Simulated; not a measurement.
Reactions of C2H3IO2, SMILES `O=COCI`.

Isolated molecules relaxed with PBE0-D4/def2-TZVP; ΔE leaves out vibrations. CCSD(T)/CBS is the MP2 limit (def2-TZVPP, def2-QZVPP) plus CCSD(T) − MP2 in def2-TZVPP, frozen cores. This one scheme is used for every species. DFT in def2-TZVPP. def2 core potentials past Kr. For Br, I outer-core shells are correlated without core-valence functions, which leaves a few kJ/mol of doubt a bond. Scalar relativity is left out up to krypton. Each species was taken in one conformer, which may not be the lowest.

```json
{"reaction": "`O=COCI` + NH₃ → `NCOC=O` + HI", "B2PLYP (kcal/mol)": "-1.9", "PBE0-D4 (kcal/mol)": "-2.3", "ωB97X-V (kcal/mol)": "-3.4"}
{"reaction": "`O=COCI` + HBr → `BrCI` + `O=CO`", "B2PLYP (kcal/mol)": "-4.1", "PBE0-D4 (kcal/mol)": "-4.1", "ωB97X-V (kcal/mol)": "-3.3"}
{"reaction": "`O=COCI` + HCl → `ClCI` + `O=CO`", "B2PLYP (kcal/mol)": "-2.2", "PBE0-D4 (kcal/mol)": "-2.6", "ωB97X-V (kcal/mol)": "-1.8"}
{"reaction": "`O=COCI` + H₂O → `O=COCO` + HI", "B2PLYP (kcal/mol)": "-0.9", "PBE0-D4 (kcal/mol)": "-1.0", "ωB97X-V (kcal/mol)": "-2.8"}
```

**Question.** Give the CCSD(T)/CBS values in the same order. (Best estimate.)

**Answer.** Computed: 0.0, -4.2, -2.1, 1.6 kcal/mol.

Largest T1 diagnostic: 0.016, for `O=CO`.

Wall times of runs on species here (2 to 10 atoms): PBE0-D4/def2-TZVPP single point (11 runs), 0.2 to 6 s each; PBE0-D4/def2-TZVP vibrational analysis (11 runs), 0.8 s to 4.2 min each. They ran on 2 to 4 threads of various AMD EPYC, Arm Neoverse and Intel Xeon processors (where recorded). Some hosts were shared, so the times are rough. The program was a development build.
